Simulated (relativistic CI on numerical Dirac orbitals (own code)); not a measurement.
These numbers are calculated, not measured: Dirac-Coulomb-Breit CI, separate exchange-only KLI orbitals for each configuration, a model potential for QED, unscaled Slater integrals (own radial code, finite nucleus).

The strongest absorption lines from the ground level of an ion, among the configurations computed and to levels below about 51100 eV (vacuum wavelength in nm, gf): 0.02517 (0.18), 0.03072 (0.054), 0.03085 (0.7), 0.03436 (0.12), 0.03451 (0.37), 0.03453 (0.066), 0.08150 (0.45), 0.08154 (0.88).

Q: Which ion is it?
A. Ts¹¹⁴⁺
B. Ts¹¹⁰⁺
C. Ts¹¹²⁺
D. Es⁹⁴⁺

A: C. Ts¹¹²⁺ has 5 electrons and the ground level 2s²2p ²P°1/2; the strongest line goes to 2s2p² ²D3/2. The pattern of lines fixes the number of electrons, and along that sequence the line energies rise steadily with the charge (about as its square where n changes within one kind of shell, about linearly where n is kept but much faster in heavy ions where fine structure, which grows about as Z⁴, sets the gap, and irregularly where shells cross), which fixes Z. Configurations outside the model, such as inner-shell arrays, can give stronger lines. At this charge energies of transitions that change n are usually good to better than 1 %, and those within a shell (Δn = 0) to a few per cent.

LS names give the leading component of a level, which can be under half, so a name can repeat, a term be missing and a line seem to break the LS rules.

The run behind this needed 0.39 s on one thread (processor not recorded).
